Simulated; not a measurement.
Program: an electronic-structure code. Geometries: PBE0-D4/def2-TZVP. ΔE: electronic, gas phase. CCSD(T)/CBS is the MP2 limit (def2-TZVPP, def2-QZVPP) plus CCSD(T) − MP2 in def2-TZVPP, frozen cores. DFT in def2-TZVPP. One conformer a species, not always the lowest.

`C=CCC(C)C` + `O[SiH3]` → `CC(C)O[SiH3]` + `C=CC`  (substitution at a C–C bond)

```tsv
level	ΔE (kJ/mol)
PBE	20.7
MP2/def2-TZVPP	37.9
```

Question: What does CCSD(T)/CBS give? (An estimate is asked.)

Answer: the program gave: +31.1 kJ/mol. The listed levels differ from it by -10.4, 6.8 kJ/mol.

Largest T1 diagnostic among the species: 0.011.

In def2-TZVPP, CCSD(T) changes the Hartree–Fock value by +17.5 kJ/mol (the triples alone add +1.4 kJ/mol) and MP2 changes it by +25.4 kJ/mol. The D4 term adds +4.3 kJ/mol with B3LYP and +2.6 kJ/mol with PBE0; it sums over pairs of atoms, weighted by their polarisabilities, and B3LYP, whose exchange is more repulsive, gets the larger term.

B3LYP here is the variant with VWN-RPA as its local correlation; programs differ in this.

CCSD(T)/CBS has its own doubt, a few kJ/mol and more with outer-core shells, so smaller differences from it don't rank the levels.

Wall-clock times of runs on species here: PBE0-D4/def2-TZVP vibrational analysis (3 runs), 22 s to 4.1 min each. They ran on 2 to 4 threads of Arm Neoverse V2 (where recorded). Some shared hosts; development build.
